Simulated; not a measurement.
Relaxation of C2H4BCl (8 atoms, charge 0, multiplicity 1), to a largest force component of 0.02 eV/Å in at most 50 steps.

Level of theory: RKS r2SCAN-D4/6-31G* in the program.

```xyz
8
Properties=species:S:1:pos:R:3
B -0.614 1.091 -1.130
C 0.149 0.080 -0.566
C 0.309 -0.376 0.842
Cl -0.600 -1.919 1.130
H -1.203 1.924 -1.651
H 0.713 -0.537 -1.264
H -1.040 1.016 -0.043
H 1.346 -0.606 1.086
```

Problem. Where does it end, and by what steps?

Solution. The run converged. After 15 steps the energy has fallen by 5.921 eV; Cl4 moved furthest, 1.46 Å.

```tsv
step	energy less start (eV)	largest force component (eV/Å)	accepted
0	0.0000	3.287	yes
1	-1.4289	2.648	yes
2	-2.3049	4.053	yes
3	-3.2200	4.159	yes
4	-4.1748	2.088	yes
5	-4.7646	1.125	yes
6	-5.0903	1.149	yes
7	-5.3791	0.585	yes
8	-5.5900	0.536	yes
9	-5.7333	0.496	yes
10	-5.8547	0.305	yes
11	-5.9076	0.196	yes
12	-5.9100	0.745	yes
13	-5.9209	0.085	yes
14	-5.9213	0.021	yes
15	-5.9213	0.003	yes
```

```xyz
8
Properties=species:S:1:pos:R:3
B -0.570 1.228 -0.774
C -0.125 -0.234 -0.646
C 0.265 -0.669 0.568
Cl 0.801 -2.282 0.908
H -0.927 1.677 -1.826
H -0.105 -0.939 -1.478
H -0.559 1.930 0.200
H 0.277 -0.038 1.453
```

Run time: 32 s on 2 threads of Arm Neoverse V2 (shared host), peak memory 0.16 GiB.
